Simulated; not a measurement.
Job for the program: R-CCSD(T)/cc-pV(T+d)Z on AlH5O (SMILES O.[AlH3]), atoms moved off the minimum. Files ending in .json are basis or fitting sets from the Basis Set Exchange.

Input:
```yaml
crystal:
  periodic: [false, false, false]
  atoms:
    - {symbol: Al, position_ang: [-0.73746530, 0.36179275, -0.04855740]}
    - {symbol: H, position_ang: [-1.22362285, 0.70111814, 1.32488672]}
    - {symbol: H, position_ang: [-0.11799950, 1.52089517, -0.94094074]}
    - {symbol: H, position_ang: [-1.31362429, -0.90434859, -0.86483414]}
    - {symbol: O, position_ang: [1.12888465, -0.54146079, 0.22541212]}
    - {symbol: H, position_ang: [1.85434942, 0.01999144, -0.18517488]}
    - {symbol: H, position_ang: [1.17547399, -1.44617594, 0.03791254]}
basis:
  gaussian:
    orbitals: cc-pV_T+d_Z.json
magnetization: {spin_polarized: false}
correlation: {method: ccsd_t, electrons: outside_noble_gas}
scf: {lower_state_search: off}
output: {forces: true}
```

Output:

```
WARN dft: RAYON_NUM_THREADS=1 ignored (pool sized by the plan → 1); use --threads N
Functional definition: HF
these checks for a lower state are left out or cut short: starts, cluster_reference, orbital_swaps, neighbouring_geometries, increment
integrals: 0.28 GiB planned
796 factors; integrals over basis functions are off by at most 1.1e-3 eV
mean field: 0.25 GiB planned
mean field evaluation 1: about -8698.5127 eV, gradient 2.8e1 eV
mean field evaluation 2: about -8698.5179 eV, gradient 2.8e1 eV
mean field evaluation 4: about -8700.1561 eV, gradient 2.4e0 eV
mean field evaluation 8: about -8700.1772 eV, gradient 4.5e-5 eV
mean field -8700.17719387 eV, -319.7256146827 hartree, gradient 2.3e-6 eV, S^2 0.000000; 0 other end points of the search recorded, 0 dependent functions left out
6 core orbitals not correlated
reference -8700.17719387 eV, -319.7256146827 hartree; 7, 7 occupied and 126, 126 virtual orbitals, 796 factors
too little memory for Intel AMX tiles; the run may be slower
densities: 1.19 GiB planned
second order -9.81947658 eV of doubles, -0.00000000 eV of singles
coupled cluster: 0.72 GiB planned
cycle   1  -10.25023896 eV  change   -4.3e-1 eV  update   6.4e-2
cycle   2  -10.55338728 eV  change   -3.0e-1 eV  update   2.0e-2
cycle   3  -10.58245286 eV  change   -2.9e-2 eV  update   6.8e-3
cycle   4  -10.57885925 eV  change    3.6e-3 eV  update   1.8e-3
cycle   5  -10.57982725 eV  change   -9.7e-4 eV  update   6.3e-4
cycle   6  -10.57977558 eV  change    5.2e-5 eV  update   1.7e-4
cycle   7  -10.57969421 eV  change    8.1e-5 eV  update   5.2e-5
cycle   8  -10.57969397 eV  change    2.4e-7 eV  update   1.8e-5
cycle   9  -10.57969514 eV  change   -1.2e-6 eV  update   6.0e-6
perturbative correction -0.27472318 eV, -0.0100958906 hartree
the calculation of the forces begins
Total energy: -8711.03161219 eV, -320.1245071985 hartree
Atom 0 at    -0.737465     0.361793    -0.048557 Å, force     0.782335    -0.729556    -1.543610 eV/Å
Atom 1 at    -1.223623     0.701118     1.324887 Å, force    -0.467722     0.245692     1.322667 eV/Å
Atom 2 at    -0.117999     1.520895    -0.940941 Å, force     0.011204     0.178287    -0.047318 eV/Å
Atom 3 at    -1.313624    -0.904349    -0.864834 Å, force    -0.092479     0.140643     0.177058 eV/Å
Atom 4 at     1.128885    -0.541461     0.225412 Å, force     0.528904     3.703510     0.276511 eV/Å
Atom 5 at     1.854349     0.019991    -0.185175 Å, force    -1.323350    -1.651909     0.604069 eV/Å
Atom 6 at     1.175474    -1.446176     0.037913 Å, force     0.561108    -1.886666    -0.789379 eV/Å
Dipole moment:     0.802008    -0.385182    -0.010722 e Å
Checks for a lower state left out: starts, cluster_reference, orbital_swaps, neighbouring_geometries, increment
```

The calculation finished and met its thresholds.

Cost: about 50 core-seconds (a rough figure).
